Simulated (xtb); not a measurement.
xtb input (GFN2-xTB):

```bash
xtb mol.xyz --gfn 2 --sp --chrg 1 --uhf 0
```
mol.xyz:
```
6

C      1.30511154    -0.19030126     0.16000243
C      0.10291222    -0.01500586     0.01261670
C     -1.21447998     0.17708606    -0.14889130
H      2.36004904    -0.34412407     0.28933434
H     -1.58759968     1.04652208    -0.68808273
H     -1.93371204    -0.53307168     0.25638137
```

Output:

```
-----------------------------------------------------------
     |                   =====================                   |
     |                           x T B                           |
     |                   =====================                   |
     |                         S. Grimme                         |
     |          Mulliken Center for Theoretical Chemistry        |
     |                    University of Bonn                     |
      -----------------------------------------------------------

   xtb is free software: you can redistribute it and/or modify it under
   the terms of the GNU Lesser General Public License as published by
   the Free Software Foundation, either version 3 of the License, or
   (at your option) any later version.

   xtb is distributed in the hope that it will be useful,
   but WITHOUT ANY WARRANTY; without even the implied warranty of
   MERCHANTABILITY or FITNESS FOR A PARTICULAR PURPOSE.  See the
   GNU Lesser General Public License for more details.

   Cite this work as:
   * C. Bannwarth, E. Caldeweyher, S. Ehlert, A. Hansen, P. Pracht,
     J. Seibert, S. Spicher, S. Grimme, WIREs Comput. Mol. Sci., 2020, 11,
     e01493. DOI: 10.1002/wcms.1493

   for GFN2-xTB:
   * C. Bannwarth, S. Ehlert and S. Grimme., J. Chem. Theory Comput., 2019,
     15, 1652-1671. DOI: 10.1021/acs.jctc.8b01176
   for GFN1-xTB:
   * S. Grimme, C. Bannwarth, P. Shushkov, J. Chem. Theory Comput., 2017,
     13, 1989-2009. DOI: 10.1021/acs.jctc.7b00118
   for GFN0-xTB:
   * P. Pracht, E. Caldeweyher, S. Ehlert, S. Grimme, ChemRxiv, 2019, preprint.
     DOI: 10.26434/chemrxiv.8326202.v1
   for GFN-FF:
   * S. Spicher and S. Grimme, Angew. Chem. Int. Ed., 2020, 59, 15665-15673.
     DOI: 10.1002/anie.202004239

   for ALPB and GBSA implicit solvation:
   * S. Ehlert, M. Stahn, S. Spicher, S. Grimme, J. Chem. Theory Comput.,
     2021, 17, 4250-4261. DOI: 10.1021/acs.jctc.1c00471

   for ddCOSMO and CPCM-X implicit solvation:
   * M. Stahn, S. Ehlert, S. Grimme, J. Phys. Chem. A,
     2023, XX, XXXX-XXXX. DOI: 10.1021/acs.jpca.3c04382

   for DFT-D4:
   * E. Caldeweyher, C. Bannwarth and S. Grimme, J. Chem. Phys., 2017,
     147, 034112. DOI: 10.1063/1.4993215
   * E. Caldeweyher, S. Ehlert, A. Hansen, H. Neugebauer, S. Spicher,
     C. Bannwarth and S. Grimme, J. Chem. Phys., 2019, 150, 154122.
     DOI: 10.1063/1.5090222
   * E. Caldeweyher, J.-M. Mewes, S. Ehlert and S. Grimme, Phys. Chem. Chem. Phys.
     2020, 22, 8499-8512. DOI: 10.1039/D0CP00502A

   for sTDA-xTB:
   * S. Grimme and C. Bannwarth, J. Chem. Phys., 2016, 145, 054103.
     DOI: 10.1063/1.4959605

   in the mass-spec context:
   * V. Asgeirsson, C. Bauer and S. Grimme, Chem. Sci., 2017, 8, 4879.
[...]
        11                         -0.1991865              -5.4201
        12                         -0.0971619              -2.6439
       ...                                ...                  ...
        15                          1.0719586              29.1695
      -------------------------------------------------------------
                  HL-Gap            0.0577106 Eh            1.5704 eV
             Fermi-level           -0.6751648 Eh          -18.3722 eV

 SCC (total)                   0 d,  0 h,  0 min,  0.006 sec
 SCC setup                      ...        0 min,  0.000 sec (  3.014%)
 Dispersion                     ...        0 min,  0.000 sec (  2.026%)
 classical contributions        ...        0 min,  0.000 sec (  0.636%)
 integral evaluation            ...        0 min,  0.001 sec (  9.727%)
 iterations                     ...        0 min,  0.003 sec ( 55.049%)
 molecular gradient             ...        0 min,  0.001 sec ( 23.313%)
 printout                       ...        0 min,  0.000 sec (  5.838%)

         :::::::::::::::::::::::::::::::::::::::::::::::::::::
         ::                     SUMMARY                     ::
         :::::::::::::::::::::::::::::::::::::::::::::::::::::
         :: total energy              -7.317333821505 Eh    ::
         :: gradient norm              0.024493366767 Eh/a0 ::
         :: HOMO-LUMO gap              1.570384629577 eV    ::
         ::.................................................::
         :: SCC energy                -7.512210264228 Eh    ::
         :: -> isotropic ES            0.130485675768 Eh    ::
         :: -> anisotropic ES         -0.028521093458 Eh    ::
         :: -> anisotropic XC          0.021060421808 Eh    ::
         :: -> dispersion             -0.001411698108 Eh    ::
         :: repulsion energy           0.194876442723 Eh    ::
         :: add. restraining           0.000000000000 Eh    ::
         :: total charge               1.000000000000 e     ::
         :::::::::::::::::::::::::::::::::::::::::::::::::::::

           -------------------------------------------------
          |                Property Printout                |
           -------------------------------------------------

    * Orbital Energies and Occupations

         #    Occupation            Energy/Eh            Energy/eV
      -------------------------------------------------------------
         1        2.0000           -0.9231795             -25.1210
         2        2.0000           -0.8914403             -24.2573
         3        2.0000           -0.8062423             -21.9390
         4        2.0000           -0.7880901             -21.4450
         5        2.0000           -0.7627373             -20.7551
         6        2.0000           -0.7593420             -20.6627
         7        2.0000           -0.7040136             -19.1572 (HOMO)
         8                         -0.6463030             -17.5868 (LUMO)
         9                         -0.4628880             -12.5958
        10                         -0.4176476             -11.3648
        11                         -0.1991865              -5.4201
        12                         -0.0971619              -2.6439
        13                          0.0303842               0.8268
        14                          0.1723287               4.6893
        15                          1.0719586              29.1695
Note: The following floating-point exceptions are signalling: IEEE_UNDERFLOW_FLAG IEEE_DENORMAL
normal termination of xtb
      -------------------------------------------------------------
                  HL-Gap            0.0577106 Eh            1.5704 eV
             Fermi-level           -0.6751648 Eh          -18.3722 eV

     #   Z          covCN         q      C6AA      α(0)
     1   6 C        1.908     0.097    28.683     8.649
     2   6 C        1.961     0.122    28.072     8.556
     3   6 C        2.831     0.079    26.232     8.393
     4   1 H        0.926     0.247     0.889     1.475
     5   1 H        0.925     0.227     0.970     1.540
     6   1 H        0.925     0.227     0.970     1.540

 Mol. C6AA /au·bohr⁶  :        349.155379
 Mol. C8AA /au·bohr⁸  :       9016.670425
 Mol. α(0) /au        :         30.153213

Wiberg/Mayer (AO) data.
largest (>0.10) Wiberg bond orders for each atom

 ---------------------------------------------------------------------------
     #   Z sym  total        # sym  WBO       # sym  WBO       # sym  WBO
 ---------------------------------------------------------------------------
     1   6 C    3.697 --     2 C    2.396     4 H    0.919     3 C    0.306
     2   6 C    3.984 --     1 C    2.396     3 C    1.572
     3   6 C    3.701 --     2 C    1.572     5 H    0.905     6 H    0.905
                             1 C    0.306
     4   1 H    0.939 --     1 C    0.919
     5   1 H    0.948 --     3 C    0.905
     6   1 H    0.948 --     3 C    0.905
 ---------------------------------------------------------------------------

Topologies differ in total number of bonds
Writing topology from bond orders to xtbtopo.mol

molecular dipole:
                 x           y           z       tot (Debye)
 q only:       -0.329       0.048      -0.040
   full:       -0.333       0.048      -0.041       0.861
molecular quadrupole (traceless):
                xx          xy          yy          xz          yz          zz
 q only:       10.121      -2.064      -4.521       1.816      -1.203      -5.600
  q+dip:       13.394      -2.651      -5.777       2.370      -1.980      -7.617
   full:       10.407      -2.220      -4.900       1.908      -0.763      -5.507

           -------------------------------------------------
          | TOTAL ENERGY               -7.317333821505 Eh   |
          | GRADIENT NORM               0.024493366767 Eh/α |
          | HOMO-LUMO GAP               1.570384629577 eV   |
           -------------------------------------------------

------------------------------------------------------------------------
------------------------------------------------------------------------
 total:
 SCF:
```
